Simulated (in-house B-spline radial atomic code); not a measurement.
Levels of two electrons outside the [Xe] 4f14 core along the 70-electron series, above the ground level 5d2 J2; labels give the leading configuration and J, and a prime marks the next level of the same label. Computed with an all-electron radial atomic-structure program (B-spline basis): configuration interaction with many-body perturbation theory for the core, Breit and QED.

For ions that NIST doesn't list, the configuration is carried over from the isoelectronic series.

| ion | Z | first ionisation energy (eV) | excitation of 5d2 J2' (eV) | core correlation Breit and QED part of 5d2 J2' (eV) | excitation of 5d2 J1 (eV) | core correlation Breit and QED part of 5d2 J1 (eV) | excitation of 5d2 J3 (eV) | core correlation Breit and QED part of 5d2 J3 (eV) | excitation of 5d2 J2'' (eV) | core correlation Breit and QED part of 5d2 J2'' (eV) |
| --- | --- | --- | --- | --- | --- | --- | --- | --- | --- | --- |
| Lr33+ | 103 | 1062.7 | 25.93 | -0.097962 | 26.889 | -0.14761 | 23.216 | -0.035775 | 50.76 | -0.088551 |
| Rf34+ | 104 | 1115.7 | 27.566 | -0.10709 | 28.548 | -0.15597 | 24.801 | -0.044714 | 54.02 | -0.10469 |
| Db35+ | 105 | 1170.0 | 29.276 | -0.11644 | 30.281 | -0.16449 | 26.461 | -0.053978 | 57.428 | -0.1213 |
| Sg36+ | 106 | 1225.4 | 31.063 | -0.12599 | 32.09 | -0.17313 | 28.196 | -0.063539 | 60.989 | -0.13832 |
| Bh37+ | 107 | ? | ? | ? | ? | ? | ? | ? | ? | ? |
| Hs38+ | 108 | 1339.9 | 34.873 | -0.14567 | 35.947 | -0.19078 | 31.905 | -0.083526 | 68.584 | -0.17352 |
| Mt39+ | 109 | ? | ? | ? | ? | ? | ? | ? | ? | ? |
| Ds40+ | 110 | 1459.2 | 39.015 | -0.16616 | 40.136 | -0.20896 | 35.946 | -0.10467 | 76.844 | -0.21033 |
| Rg41+ | 111 | 1520.7 | 41.216 | -0.17664 | 42.361 | -0.21817 | 38.097 | -0.11562 | 81.234 | -0.22921 |
| Cn42+ | 112 | 1583.4 | 43.508 | -0.1873 | 44.677 | -0.22748 | 40.338 | -0.12683 | 85.805 | -0.24843 |
| Fl44+ | 114 | 1712.3 | 48.372 | -0.20902 | 49.588 | -0.24631 | 45.1 | -0.14992 | 95.507 | -0.28767 |
| Mc45+ | 115 | 1778.6 | 50.948 | -0.22006 | 52.188 | -0.25578 | 47.626 | -0.16177 | 100.65 | -0.30762 |
| Lv46+ | 116 | ? | ? | ? | ? | ? | ? | ? | ? | ? |
| Ts47+ | 117 | 1914.9 | 56.404 | -0.24243 | 57.692 | -0.27482 | 52.98 | -0.18603 | 111.53 | -0.34809 |
| Og48+ | 118 | 1984.9 | 59.288 | -0.25373 | 60.601 | -0.28433 | 55.813 | -0.1984 | 117.29 | -0.36852 |

Problem. Fill in the row of Bh37+.

Solution. first ionisation energy (eV): 1282.1; excitation of 5d2 J2' (eV): 32.927; core correlation Breit and QED part of 5d2 J2' (eV): -0.13574; excitation of 5d2 J1 (eV): 33.978; core correlation Breit and QED part of 5d2 J1 (eV): -0.1819; excitation of 5d2 J3 (eV): 30.011; core correlation Breit and QED part of 5d2 J3 (eV): -0.073388; excitation of 5d2 J2'' (eV): 64.706; core correlation Breit and QED part of 5d2 J2'' (eV): -0.15572.

Problem. Fill in the row of Mt39+.

Solution. first ionisation energy (eV): 1399.0; excitation of 5d2 J2' (eV): 36.901; core correlation Breit and QED part of 5d2 J2' (eV): -0.15583; excitation of 5d2 J1 (eV): 37.999; core correlation Breit and QED part of 5d2 J1 (eV): -0.19982; excitation of 5d2 J3 (eV): 33.883; core correlation Breit and QED part of 5d2 J3 (eV): -0.093965; excitation of 5d2 J2'' (eV): 72.629; core correlation Breit and QED part of 5d2 J2'' (eV): -0.19175.

Problem. Fill in the row of Lv46+.

Solution. first ionisation energy (eV): 1846.2; excitation of 5d2 J2' (eV): 53.625; core correlation Breit and QED part of 5d2 J2' (eV): -0.23121; excitation of 5d2 J1 (eV): 54.889; core correlation Breit and QED part of 5d2 J1 (eV): -0.2653; excitation of 5d2 J3 (eV): 50.252; core correlation Breit and QED part of 5d2 J3 (eV): -0.17381; excitation of 5d2 J2'' (eV): 105.99; core correlation Breit and QED part of 5d2 J2'' (eV): -0.32778.

Cost: 15 timed runs behind this took 48 s to 3.5 min of wall time each (median 1.8 min), on one thread of Arm Neoverse N1 (where recorded). Some hosts were shared, so the times are rough.
